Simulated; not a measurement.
A set of 12 reactions (group exchange), with CCSD(T)/CBS values in kJ/mol:

```csv
reaction,ΔE
`C=N[SiH](C)O` + `OC[Si](O)(O)O` → `C[SiH](O)[Si](O)(O)O` + `C=NCO`,91.1
`[GaH2][SiH2][SnH3]` + `C[SiH2]O` → `O[SiH2][CH2][GaH2]` + `[SiH3][SnH3]`,-1.1
`C[CH](C)[Al]([Cl])[Cl]` + `CCC` → `C[CH](C)[Al]([Cl])[CH](C)C` + HCl,185.5
`C[Se]CF` + `N=CB[SiH3]` → `C[Se]B[SiH3]` + `N=CCF`,-136.4
`C=C[CH2][AlH][F]` + `CC[SiH3]` → `C[CH]([SiH3])[AlH][F]` + `C=CC`,1.2
`C[N]([GaH2])CF` + CH₄ → `CC[N](C)[GaH2]` + H–F,-10.1
`[BH2][GeH]([F])[GaH2]` + `F[SiH3]` → `F[SiH2][GaH2]` + `[BH2][GeH2][F]`,38.2
`O[SiH]1[CH2][GeH2]1` + CH₄ → `C[SiH]1[CH2][GeH2]1` + H₂O,84.0
`[CH3][GaH][BH]N` + CH₄ → `C[BH][GaH][CH3]` + NH₃,138.7
`C[SiH2]NBCl` + CH₄ → `CBN[SiH2]C` + HCl,97.3
`BC1(C)CO1` + `B[SiH2]O` → `B[SiH](B)O` + `CC1CO1`,26.7
`OCBCF` + `[GeH3][GeH3]` → `F[CH2][GeH2][GeH3]` + `BCO`,26.9
```

Gas-phase electronic energies from the program, PBE0-D4/def2-TZVP geometries. CCSD(T)/CBS is the MP2 limit (def2-TZVPP, def2-QZVPP) plus CCSD(T) − MP2 in def2-TZVPP, frozen cores. This one scheme is used for every species. Functionals use def2-TZVPP. Elements past krypton have def2 core potentials. For Ga, Ge, Se, Sn outer-core shells are correlated without core-valence functions, which leaves a few kJ/mol of doubt a bond. Scalar relativity is left out up to krypton. Each species was taken in one conformer, which may not be the lowest. Close contacts that the SMILES don't draw, and that count in the energies: Ga···O 2.24 Å in `O[SiH2][CH2][GaH2]`; B···O 1.70 Å in `OCBCF`; O···B 1.68 Å in `BCO`.

Question: Give the mean, mean absolute and largest difference (level minus CCSD(T)/CBS, kJ/mol) for: PBE-D4, r2SCAN-D4, PBE0-D4, ωB97X-V, B2PLYP, r2SCAN, PBE0, SCS-MP2/def2-TZVPP, CCSD/def2-TZVPP, HF/def2-QZVPP, SCS-MP2/def2-QZVPP, HF/CBS(def2), MP2/CBS(def2), CCSD/CBS(def2). (An estimate is asked.)

Answer: The calculation gave: 
| level | mean | mean absolute | largest |
| --- | --- | --- | --- |
| PBE-D4 | 0.4 | 6.8 | -20.3 |
| r2SCAN-D4 | 4.4 | 5.9 | 18.1 |
| PBE0-D4 | 0.6 | 5.2 | -13.0 |
| ωB97X-V | 2.2 | 4.4 | 18.6 |
| B2PLYP | 5.3 | 5.3 | 17.9 |
| r2SCAN | 5.0 | 6.5 | 19.9 |
| PBE0 | 2.3 | 6.5 | 14.6 |
| SCS-MP2/def2-TZVPP | 2.6 | 4.1 | 6.7 |
| CCSD/def2-TZVPP | 0.9 | 2.2 | 7.3 |
| HF/def2-QZVPP | 9.2 | 12.3 | 32.7 |
| SCS-MP2/def2-QZVPP | 2.5 | 3.6 | 5.8 |
| HF/CBS(def2) | 9.2 | 12.3 | 32.7 |
| MP2/CBS(def2) | 1.3 | 4.2 | 7.9 |
| CCSD/CBS(def2) | 0.7 | 1.9 | 3.9 |

The largest T1 diagnostic in the set is 0.014, for `CC[N](C)[GaH2]` (customary mark 0.02).

CCSD(T)/CBS is a level of theory with its own doubt, and the functionals carry their triple-zeta basis error, so these figures describe this set and don't rank the functionals.

Wall-clock times of runs on species here (2 to 22 atoms): PBE-D4/def2-TZVPP single point (44 runs), 0.2 to 7.5 s each on 2 to 4 threads, plus one NVIDIA H100 GPU for 2 of the runs; CCSD(T)/def2-QZVPP single point (8 runs), 0.75 to 13 s each on 2 threads, plus one NVIDIA H100 GPU for 2 of the runs; MP2/def2-QZVPP single point (36 runs), 4.2 to 48 s each on 2 to 4 threads, plus one NVIDIA H100 GPU for 4 of the runs; PBE0-D4/def2-TZVP vibrational analysis (38 runs), 0.8 s to 6 min each on 2 to 4 threads, plus one NVIDIA H100 GPU for one of the runs. They ran on various AMD EPYC, Arm Neoverse and Intel Xeon processors (where recorded). Some hosts and some GPUs were shared, so the times are rough. The program was a development build.
